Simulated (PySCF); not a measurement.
Consider (C2H5B3). Optimised structure (Å), atoms numbered from 1:
```
C     0.1468    0.5654    0.6868
C     0.4619   -0.7536   -0.1514
B     0.8486    0.6641   -0.7162
B    -0.8597   -0.6337    0.6767
B    -0.7634    0.2794   -0.7212
H     0.4759    1.1034    1.5849
H     1.1356   -1.6200   -0.1484
H     1.7962    1.2065   -1.2094
H    -1.5178   -1.2781    1.4422
H    -1.6493    0.5490   -1.4859
```

Computed at r2SCAN-D3(BJ)/ma-def2-SVP // PBE-D3(BJ)/def2-SVP with PySCF (density fitting, grid level 3). The prefix ma- adds one diffuse s and one diffuse p function on all atoms but H. Thermal corrections: GFN2-xTB frequencies, unscaled, ideal gas at 298.15 K and 1 bar, quasi-RRHO entropy. These were taken at the GFN2-xTB minima.

Problem. What are the vertical and the adiabatic ionisation energy for forming the radical cation?

Solution. 9.18 eV vertical and 8.74 eV adiabatic, the latter with zero-point energy.

Problem. Where does the unpaired spin of the relaxed radical cation sit?

Solution. B5 (boron) 0.46, B3 (boron) 0.32, B4 (boron) 0.32 (intrinsic atomic orbital populations).

Problem. How far is −ε(HOMO) from the vertical value by ΔSCF?

Solution. −ε(HOMO) = 6.28 eV, which is 2.91 eV below the ΔSCF value.

Caveats: ma-def2-SVP is a small basis, whose errors can reach tens of kJ/mol.

Differences come from unrounded values, so a last digit can differ from that of the printed terms.

Cost: the PySCF run behind this (10 atoms in its input) took 2.4 min of wall time on one thread of Arm Neoverse V2, with a peak memory of 0.52 GiB. The host was shared, so the time is rough.
